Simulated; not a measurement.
Reactions of `[CH3][AlH][SiH2][SbH2]`.

Computed with an electronic-structure code on PBE0-D4/def2-TZVP structures; ΔE is electronic, products minus reactants. CBS: MP2 limit from def2 TZ/QZ plus the TZ coupled-cluster correction, frozen cores. This one scheme is used for every species. DFT in def2-TZVPP. Elements past krypton have def2 core potentials. For Sb, Se outer-core shells are correlated without core-valence functions, which leaves a few kJ/mol of doubt a bond. Scalar relativity is left out up to krypton. One conformer a species, not always the lowest. Close contacts that the SMILES don't draw, and that count in the energies: H···Al 1.98 Å in `[CH3][AlH][SiH2]S[SiH3]`.

| reaction | CCSD/CBS(def2) (eV) | HF/CBS(def2) (eV) | PBE0-D4 (eV) | MP2/CBS(def2) (eV) | CCSD(T)/CBS(def2) (eV) |
| --- | --- | --- | --- | --- | --- |
| `[CH3][AlH][SiH2][SbH2]` + `NBO` → `[CH3][AlH][O]BN` + `[SiH3][SbH2]` | -1.28 | -1.75 | -1.01 | -1.23 | -1.20 |
| `[CH3][AlH][SiH2][SbH2]` + `CO[SiH](C)Cl` → `CO[SiH2][AlH][CH3]` + `C[SiH](Cl)[SbH2]` | 0.60 | 0.39 | 0.67 | 0.68 | 0.65 |
| `[CH3][AlH][SiH2][SbH2]` + `ClC[SiH2][SeH]` → `ClC[SiH2][SbH2]` + `[CH3][AlH][SiH2][SeH]` | 0.24 | 0.01 | 0.31 | 0.32 | 0.29 |
| `[CH3][AlH][SiH2][SbH2]` + `C#C` → `C#[C][AlH][CH3]` + `[SiH3][SbH2]` | -0.44 | -0.86 | -0.25 | -0.41 | -0.38 |
| `[CH3][AlH][SiH2][SbH2]` + `N=C=O` → `[CH3][AlH][N]=C=O` + `[SiH3][SbH2]` | -1.39 | -1.90 | -1.12 | -1.35 | -1.29 |
| `[CH3][AlH][SiH2][SbH2]` + `NC[SiH3]` → `[CH3][AlH][NH]C[SiH3]` + `[SiH3][SbH2]` | -0.78 | -1.09 | -0.57 | -0.77 | -0.72 |
| `[CH3][AlH][SiH2][SbH2]` + `OCOC[SiH3]` → `OC[SiH2][SbH2]` + `[CH3][AlH][O]C[SiH3]` | -1.43 | -1.65 | -1.18 | -1.47 | -1.37 |
| `[CH3][AlH][SiH2][SbH2]` + `CC(C)S[SiH3]` → `C[CH](C)[SbH2]` + `[CH3][AlH][SiH2]S[SiH3]` | -0.37 | -0.39 | -0.30 | -0.38 | -0.36 |
| `[CH3][AlH][SiH2][SbH2]` + `OCS[SiH3]` → `[CH3][AlH][S][SiH3]` + `OC[SiH2][SbH2]` | -1.39 | -1.63 | -1.20 | -1.40 | -1.33 |
| `[CH3][AlH][SiH2][SbH2]` + `Cl[SiH2][SeH]` → `[CH3][AlH][SiH2][SeH]` + `Cl[SiH2][SbH2]` | 0.20 | -0.06 | 0.27 | 0.29 | 0.25 |

Largest T1 diagnostic: 0.018, for `N=C=O`.

Wall-clock times of runs on species here (4 to 15 atoms): PBE0-D4/def2-TZVPP single point (26 runs), 0.4 to 5 s each on 2 to 4 threads, plus one NVIDIA H100 GPU for one of the runs; PBE0-D4/def2-TZVP relaxation (26 runs), 2.4 s to 3.3 min each on 2 to 4 threads, plus one NVIDIA H100 GPU for one of the runs; PBE0-D4/def2-TZVP vibrational analysis (17 runs), 6 s to 3.8 min each on 2 to 4 threads; CCSD(T)/def2-TZVPP single point (26 runs), 1.1 s to 17 min each on 2 to 4 threads, plus one NVIDIA H100 GPU for 2 of the runs. They ran on various AMD EPYC, Arm Neoverse and Intel Xeon processors (where recorded). Some hosts and some GPUs were shared with other jobs. The program was a development build.
